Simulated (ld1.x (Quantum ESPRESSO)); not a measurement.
**Plane-wave convergence, ultrasoft potential for Ho (Z = 67)**

Ho, ultrasoft, made with ld1.x (Quantum ESPRESSO) 7.5 (PBEsol, scalar-relativistic). Core [Kr] 4d10, reference 4f11 5s2 5p6 5d0 6s2 6p0. Waves: 5s (bound): rcut 1.65, rcutus 1.80 bohr; 6s (bound): rcut 1.65, rcutus 1.80 bohr; 5p (bound): rcut 2.50, rcutus 3.15 bohr; 6p (bound, empty): rcut 2.50, rcutus 3.15 bohr; 5d (bound, empty): rcut 3.00, rcutus 3.85 bohr; 5d channel at 0.85 Ry: rcut 3.00, rcutus 3.85 bohr; 4f (bound): rcut 1.25, rcutus 1.45 bohr; 4f channel at 1.4 Ry: rcut 1.25, rcutus 1.45 bohr. Local part: all-electron potential smoothed inside 2.10 bohr (lloc = -2). Core correction: none. Augmentation charge: PSQ, inside the norm-conserving radii.

The pseudo-atom Hamiltonian at the reference potential is diagonalised in spherical Bessel functions j_l(qr) that vanish at 20 bohr, with q² up to the cutoff. All-electron valence levels (Ry): 5s -3.7056, 6s -0.2797, 5p -1.9033, 6p -0.0828, 5d -0.0778, 4f -0.2342.

Problem. How do the lowest levels (Ry) of each channel move with the cutoff, and are there ghosts?

Solution.

```json
{"cutoff (Ry)": "8", "s #1": "-3.6394", "s #2": "-0.2689", "s #3": "0.0059", "p #1": "-1.9028", "p #2": "-0.0530", "p #3": "0.0617", "d #1": "-0.0777", "d #2": "0.0562", "f #1": "0.0973", "f #2": "0.2104", "Σ f·Δε (mRy)": "3803.9"}
{"cutoff (Ry)": "15", "s #1": "-3.7031", "s #2": "-0.2782", "s #3": "0.0044", "p #1": "-1.9033", "p #2": "-0.0822", "p #3": "0.0491", "d #1": "-0.0778", "d #2": "0.0561", "f #1": "0.0973", "f #2": "0.2101", "Σ f·Δε (mRy)": "3654.8"}
{"cutoff (Ry)": "25", "s #1": "-3.7054", "s #2": "-0.2796", "s #3": "0.0042", "p #1": "-1.9033", "p #2": "-0.0827", "p #3": "0.0489", "d #1": "-0.0778", "d #2": "0.0561", "f #1": "0.0970", "f #2": "0.1876", "Σ f·Δε (mRy)": "3644.2"}
{"cutoff (Ry)": "40", "s #1": "-3.7056", "s #2": "-0.2797", "s #3": "0.0042", "p #1": "-1.9033", "p #2": "-0.0828", "p #3": "0.0489", "d #1": "-0.0778", "d #2": "0.0561", "f #1": "-0.1646", "f #2": "0.0974", "Σ f·Δε (mRy)": "765.9"}
{"cutoff (Ry)": "60", "s #1": "-3.7057", "s #2": "-0.2797", "s #3": "0.0042", "p #1": "-1.9033", "p #2": "-0.0828", "p #3": "0.0489", "d #1": "-0.0778", "d #2": "0.0561", "f #1": "-0.2307", "f #2": "0.0974", "Σ f·Δε (mRy)": "38.9"}
{"cutoff (Ry)": "90", "s #1": "-3.7057", "s #2": "-0.2797", "s #3": "0.0042", "p #1": "-1.9033", "p #2": "-0.0828", "p #3": "0.0489", "d #1": "-0.0778", "d #2": "0.0561", "f #1": "-0.2336", "f #2": "0.0974", "Σ f·Δε (mRy)": "6.6"}
{"cutoff (Ry)": "120", "s #1": "-3.7057", "s #2": "-0.2797", "s #3": "0.0042", "p #1": "-1.9033", "p #2": "-0.0828", "p #3": "0.0489", "d #1": "-0.0778", "d #2": "0.0561", "f #1": "-0.2341", "f #2": "0.0974", "Σ f·Δε (mRy)": "1.4"}
{"cutoff (Ry)": "180", "s #1": "-3.7057", "s #2": "-0.2797", "s #3": "0.0042", "p #1": "-1.9033", "p #2": "-0.0828", "p #3": "0.0489", "d #1": "-0.0778", "d #2": "0.0561", "f #1": "-0.2342", "f #2": "0.0974", "Σ f·Δε (mRy)": "0.3"}
{"cutoff (Ry)": "400", "s #1": "-3.7057", "s #2": "-0.2797", "s #3": "0.0042", "p #1": "-1.9033", "p #2": "-0.0828", "p #3": "0.0489", "d #1": "-0.0778", "d #2": "0.0561", "f #1": "-0.2343", "f #2": "0.0974", "Σ f·Δε (mRy)": "0.0"}
```

Result: no extra level below or beside the all-electron valence levels (s, p, d, f tested); 10 mRy is reached at 80 Ry and 1 mRy at 140 Ry.

Test run stopped at test 3 of 7 (negative rho).

Timing: the run behind this needed 1.9 s (wall time) on one thread (processor not recorded).
